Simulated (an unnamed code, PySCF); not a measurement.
B(H)(NHMe)(OMe) (C2H8BNO), SMILES COBNC. Atoms are numbered in the order given.

```xyz
13

B      0.8004     0.0075     0.0000
H      1.9326    -0.4202     0.0000
N     -0.2829    -0.8879     0.0000
C     -0.1822    -2.3236     0.0000
H     -1.2334    -0.5365     0.0000
H     -0.6510    -2.7776    -0.8908
H     -0.6510    -2.7776     0.8908
H      0.8776    -2.6137     0.0000
O      0.6518     1.3660     0.0000
C     -0.6084     1.9662     0.0000
H     -1.1984     1.6940     0.8954
H     -0.4816     3.0587     0.0000
H     -1.1984     1.6940    -0.8954
```

Geometry optimised at PBE0-D3(BJ)/def2-SVP. This is a generated structure with no PubChem entry under its InChIKey; it may be hypothetical. The values are those of a single conformer.

Two levels are set side by side: PBE-D3(BJ)/def2-SVP (unnamed code) and PBE0-D3(BJ)/def2-SVP (unnamed code). Each level has its own optimised geometry; the coordinates shown are those of the second. Frequencies come from the Hessian of PySCF at each geometry. Differences are taken from unrounded values.

```json
[
 {"quantity": "mean bond length (Å)", "PBE0-D3(BJ)": "1.204"},
 {"quantity": "bond B1–N3 (Å)", "PBE0-D3(BJ)": "1.405"},
 {"quantity": "bond B1–O9 (Å)", "PBE0-D3(BJ)": "1.367"},
 {"quantity": "bond N3–C4 (Å)", "PBE0-D3(BJ)": "1.439"},
 {"quantity": "bond O9–C10 (Å)", "PBE0-D3(BJ)": "1.396"},
 {"quantity": "bond B1–H2 (Å)", "PBE0-D3(BJ)": "1.210"},
 {"quantity": "bond N3–H5 (Å)", "PBE0-D3(BJ)": "1.013"},
 {"quantity": "bond C4–H6 (Å)", "PBE0-D3(BJ)": "1.104"},
 {"quantity": "bond C4–H7 (Å)", "PBE0-D3(BJ)": "1.104"},
 {"quantity": "bond C4–H8 (Å)", "PBE0-D3(BJ)": "1.099"},
 {"quantity": "bond C10–H11 (Å)", "PBE0-D3(BJ)": "1.106"},
 {"quantity": "bond C10–H12 (Å)", "PBE0-D3(BJ)": "1.100"},
 {"quantity": "bond C10–H13 (Å)", "PBE0-D3(BJ)": "1.106"},
 {"quantity": "highest harmonic wavenumber (cm⁻¹)", "PBE0-D3(BJ)": "3641"},
 {"quantity": "mean harmonic wavenumber (cm⁻¹)", "PBE0-D3(BJ)": "1485"},
 {"quantity": "zero-point energy (kcal/mol)", "PBE0-D3(BJ)": "70.03"}
]
```

Question: What does PBE-D3(BJ) give, and how far is it from PBE0-D3(BJ)? (Estimate from the structure and the level; the computed values follow.)

Answer: 
| quantity | PBE-D3(BJ) | PBE-D3(BJ) minus PBE0-D3(BJ) |
|---|---|---|
| mean bond length (Å) | 1.214 | 0.009 |
| bond B1–N3 (Å) | 1.414 | 0.008 |
| bond B1–O9 (Å) | 1.378 | 0.011 |
| bond N3–C4 (Å) | 1.448 | 0.009 |
| bond O9–C10 (Å) | 1.410 | 0.014 |
| bond B1–H2 (Å) | 1.218 | 0.008 |
| bond N3–H5 (Å) | 1.023 | 0.009 |
| bond C4–H6 (Å) | 1.113 | 0.009 |
| bond C4–H7 (Å) | 1.113 | 0.009 |
| bond C4–H8 (Å) | 1.107 | 0.008 |
| bond C10–H11 (Å) | 1.116 | 0.009 |
| bond C10–H12 (Å) | 1.109 | 0.009 |
| bond C10–H13 (Å) | 1.116 | 0.009 |
| highest harmonic wavenumber (cm⁻¹) | 3513 | -129 |
| mean harmonic wavenumber (cm⁻¹) | 1434 | -50 |
| zero-point energy (kcal/mol) | 67.66 | -2.37 |

Exact exchange shortens and stiffens bonds; PBE has none. Differences between two approximate levels are no errors against the true value.
